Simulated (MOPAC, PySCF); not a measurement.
CH$_{8}$Si$_{3}$, SMILES `[SiH2]=C([SiH3])[SiH3]`, neutral singlet in the gas phase. 

Cartesian coordinates (Å):
```xyz
12

Si     1.5492    -0.8860     0.5916
C      0.1468    -0.0840     0.0560
Si    -1.4456    -1.0078    -0.0505
Si     0.2391     1.6977    -0.4102
H      2.8678    -0.2219     0.7072
H      1.5654    -2.3135     0.9853
H     -1.9720    -1.0074    -1.4436
H     -1.2566    -2.4209     0.3814
H     -2.4841    -0.3851     0.8165
H     -0.6752     2.5188     0.4311
H      1.6271     2.2094    -0.2349
H     -0.1619     1.9007    -1.8300
```
Charge 0, spin multiplicity 1.

All levels are single points at this geometry (PBE0-D3(BJ)/def2-TZVP); Pople sets use spherical d functions. Orbital energies aren't observables, and empty levels follow the basis.

AM1 in MOPAC gives gap (eV) = 8.28.

**Question.** Estimate the gap (eV) from each of these levels: PBE-D3(BJ)/def2-TZVP in PySCF; PBE0-D3(BJ)/def2-TZVP in PySCF; ωB97X-D3(BJ)/def2-TZVP in PySCF; B3LYP/3-21G in PySCF; B3LYP/6-31G* in PySCF; BP86/6-31G* in PySCF; M06-2X/6-31G* in PySCF; PBE/6-31G* in PySCF; HF/3-21G in PySCF; HF/STO-3G in PySCF; PM3 in MOPAC; PM6 in MOPAC.

**Answer.** 
| level | gap (eV) |
|---|---|
| PBE-D3(BJ)/def2-TZVP in PySCF | 3.40 |
| PBE0-D3(BJ)/def2-TZVP in PySCF | 5.15 |
| ωB97X-D3(BJ)/def2-TZVP in PySCF | 9.33 |
| B3LYP/3-21G in PySCF | 5.06 |
| B3LYP/6-31G* in PySCF | 4.93 |
| BP86/6-31G* in PySCF | 3.54 |
| M06-2X/6-31G* in PySCF | 7.06 |
| PBE/6-31G* in PySCF | 3.53 |
| HF/3-21G in PySCF | 10.58 |
| HF/STO-3G in PySCF | 12.70 |
| PM3 in MOPAC | 7.56 |
| PM6 in MOPAC | 7.76 |
